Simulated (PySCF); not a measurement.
# Peak assignment

Geometry (Å), atoms numbered from 1 in this order:
```xyz
16

C    -3.7571    2.0074   -0.2038
C    -3.0568    1.0317   -0.1808
C    -2.2720   -0.1718   -0.1580
O    -2.7416   -1.2682   -0.3693
C    -0.8304    0.0244    0.1493
Cl   -0.3107    1.6610    0.3619
C     0.0218   -0.9940    0.2615
Si    1.8672   -0.8333    0.6375
C     2.7259   -0.1643   -0.9178
H    -4.3485    2.8758   -0.2201
H    -0.4150   -1.9725    0.1085
H     2.3445   -2.1798    0.9709
H     2.0515    0.0704    1.7757
H     2.5371   -0.7997   -1.7790
H     2.3756    0.8347   -1.1614
H     3.8009   -0.1128   -0.7732
```

Theory: GIAO PBE0/pcSseg-1 shieldings, coordinates at the GFN2-xTB level, in PySCF (rapidly exchanging positions averaged, single conformer, non-relativistic, gas phase).

δ = σ(ref) − σ, references computed at the same level: $^{13}$C (σ = 186.93 ppm) and $^{1}$H (σ = 31.72 ppm) vs TMS.

**Question.** Assign these signals to the numbered atoms. $^{13}$C{$^{1}$H} NMR (computed): δ 174.4 (C), 156.4 (C), 145.1 (CH), 97.0 (CH), 84.0 (C), -8.3 (CH3).

**Answer.** 
| δ (ppm) | atoms | environment | reason |
| --- | --- | --- | --- |
| 174.4 | C3 | carbonyl carbon of an ynone | – |
| 156.4 | C5 | α carbon of a C=C–C=O unit | an sp2 carbon of a C=C bond |
| 145.1 | C7 | β carbon of a C=C–C=O unit | conjugation with the carbonyl draws π density from the β position |
| 97.0 | C1 | terminal alkyne carbon | sp carbons lie upfield of alkene carbons because the cylindrical π system leaves one tensor component strongly shielded |
| 84.0 | C2 | alkyne carbon | sp carbons lie upfield of alkene carbons because the cylindrical π system leaves one tensor component strongly shielded |
| -8.3 | C9 | methyl carbon bonded to Si | an electropositive neighbour leaves it electron-rich and shielded |

**Question.** Assign these signals to the numbered atoms. $^{1}$H NMR (400 MHz, computed): δ 7.91 (t, 1H), 4.54 (m, 2H), 3.22 (s, 1H), 0.36 (t, 3H).

**Answer.** 
```tsv
δ (ppm)	atoms	environment	reason
7.91	H11	hydrogen on a β carbon of a C=C–C=O unit	olefinic region
4.54	H12/H13	hydrogen on a silicon bonded to 2 C	–
3.22	H10	hydrogen on a terminal alkyne carbon	it lies on the axis of the triple bond, in its shielding cone
0.36	H14/H15/H16	hydrogen on a methyl carbon bonded to Si	an electropositive neighbour shields it, as in TMS itself
```

Carbons that carry Cl, above all several Cl atoms, come out too deshielded, partly because spin–orbit coupling is missing. Shifts are as computed. Against solution values, carbons near 30 ppm lie about +3 ppm off and those near 130 ppm about +5 ppm; carbons on Cl a further +6 ppm. Of 1211 compounds with measured shifts, 218 miss one by over three times the rms of a fit or turn the order of signals round; such compounds aren't used in these exercises. No couplings were computed; multiplicities are counted from neighbouring protons, with m where these are inequivalent, close in shift, in a saturated or five-membered ring or joined by F or P, and br s for small geminal =CH2 splittings.

The PBE0/pcSseg-1 NMR shielding run behind this (16 atoms in its input) took 65 s of wall time on one thread of Arm Neoverse N1, with a peak memory of 0.9 GiB. The host was shared with other jobs.
